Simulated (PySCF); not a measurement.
Computed structure and properties of [Th(S2)]2+

System: [Th(S2)]2+ (singlet); start: template (C2v). Method: PySCF 2.14.0, RKS PBE, Th Stuttgart RSC 1997 with ECP60, S def2-SVP; non-relativistic Hamiltonian with scalar-relativistic core potentials where named; density fitting; no spin-orbit coupling.

Input of the relaxation:

```python
mol = gto.M(atom='''
Th     0.00000     0.00000    -0.54405
S      1.03500    -0.00000     1.97425
S     -1.03500     0.00000     1.97425''',
    basis={'Th': 'Stuttgart RSC 1997', 'S': 'def2-SVP'},
    ecp={'Th': 'Stuttgart RSC 1997'},
    charge=2, spin=0)
mf = dft.RKS(mol, xc='PBE')
mf.grids.atom_grid = (50, 194)  # f atoms: unpruned, at least (60, 302)
mf = mf.density_fit()  # fitting sets: Th AutoAux, S def2-universal-JKFIT
mf.conv_tol = 1e-08; mf.max_cycle = 55
mf.kernel(dm0)  # dm0: converged density of the start geometry
# quasi-Newton relaxation in Cartesian coordinates to a largest gradient under 0.00045 Eh/bohr, steps kept in the point group
```

Run from Python with OMP_NUM_THREADS=2; the lines above give its settings. Where DIIS fails, smearing, a level shift and second-order steps follow.
It took 35 s on 2 threads of Arm Neoverse V2, with other jobs on the host, from the converged density of the start.

Course of the relaxation:

```csv
step,energy above end (eV),largest force component within the symmetry (eV/Å)
0,0.7678,4.256
1,0.2356,2.857
2,0.1232,2.838
3,0.0053,0.494
4,0.0002,0.075
5,0.0000,0.019
6,0.0000,0.007
```

Relaxed geometry (C2v):

```xyz
3

Th    0.0000    0.0000   -0.3457
S     1.0862    0.0000    1.8751
S    -1.0862    0.0000    1.8751
```

```
    contact      Å
Th1–S2 (S2)  2.472
```

On the finer grid (75, 302):

The HOMO is -16.05 eV. The LUMO is -14.56 eV. The dipole about the centre of mass is 4.12 D. The set of Mulliken populations of Th1 outside the core potential is s 4.25, p 12.03, d 11.52, f 0.69 and the D3(BJ) dispersion energy (not in the energies) is -0.131 eV.

| atom | Mulliken (e) | Löwdin (e) | spin (e) |
| --- | --- | --- | --- |
| Th1 | 1.50 | 0.35 | 0.00 |
| S2 | 0.25 | 0.82 | 0.00 |
| S3 | 0.25 | 0.82 | 0.00 |

On the grid (50, 194), as all that follows. Harmonic modes: a minimum; lowest 322 cm⁻¹ (negative: unstable), highest 475 cm⁻¹, zero-point energy 0.072 eV.

Rigid scan of S2 along the line from its metal:

(distance to the ligand's centre (Å), energy (eV)): (1.92, 1.708), (2.02, 0.676), (2.12, 0.151), (2.22, 0.000), (2.32, 0.117), (2.42, 0.417), (2.62, 1.311)

One start shape was tried, so this needn't be the lowest isomer.
